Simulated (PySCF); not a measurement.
Species: C₅H₁₆BP.
Geometry (PBE0-D3(BJ)/def2-SVP, Å), atoms numbered from 1 in this order:
```
atom  x, y, z in Å
B1    -1.015   -2.366    0.009
P2    -0.752   -0.537   -0.473
C3    -2.213    0.514   -0.144
C4    -2.118    1.968   -0.578
C5     0.666    0.290    0.337
C6     2.000   -0.394    0.052
C7     3.164    0.292    0.750
H8    -2.022   -2.709   -0.597
H9    -0.009   -2.974   -0.322
H10   -1.174   -2.303    1.225
H11   -0.501   -0.288   -1.850
H12   -3.053   -0.001   -0.637
H13   -2.402    0.423    0.939
H14   -3.064    2.494   -0.382
H15   -1.910    2.055   -1.656
H16   -1.326    2.509   -0.040
H17    0.697    1.350    0.034
H18    0.447    0.266    1.419
H19    1.939   -1.448    0.365
H20    2.177   -0.411   -1.037
H21    4.114   -0.220    0.536
H22    3.027    0.297    1.843
H23    3.269    1.340    0.424
```

Computed with PySCF at PBE0/pcSseg-1, non-relativistic, on one gas-phase PBE0-D3(BJ)/def2-SVP geometry that isn't relaxed in the solvent. The solvent is an IEF-PCM continuum (Bondi radii, 1.10 Å for H, scaled by 1.2). The model holds no explicit solvent molecules, cavitation or dispersion.

```
run  E − E(gas) (kcal/mol)  HOMO (eV)  HOMO–LUMO gap (eV)  dipole (D)
gas                   0.00      -8.02                8.71        5.16
  P                  -3.02      -8.15                9.01        5.80
  Q                  -7.51      -8.24                9.34        6.83
```

Question: The runs were made in acetonitrile and cyclohexane. Which run belongs to which solvent?

Answer: P = cyclohexane, Q = acetonitrile. The dielectric constants are 2.017 (cyclohexane), 35.69 (acetonitrile), and the energy falls further as ε rises. In this model the ground state sees the solvent through ε alone.

Question: How constant is the ratio of the lowering to (ε − 1)/(2ε + 1)?

Answer: 
| solvent | (ε − 1)/(2ε + 1) | E − E(gas) (kcal/mol) | ratio (kcal/mol) | polarisation term (kcal/mol) |
| --- | --- | --- | --- | --- |
| cyclohexane | 0.202 | -3.02 | -14.9 | -3.30 |
| acetonitrile | 0.479 | -7.51 | -15.7 | -9.35 |

The ratio changes by +4.9 % in size from cyclohexane to acetonitrile. The polarisation term is half the interaction of the solute with the induced surface charges.

Cost: 3 timed runs behind this (PBE0/pcSseg-1 NMR shielding; inputs of 23 atoms) took 42 to 48 s of wall time each, on one thread of Intel Xeon Platinum 8488C. The hosts were shared, so the times are rough.
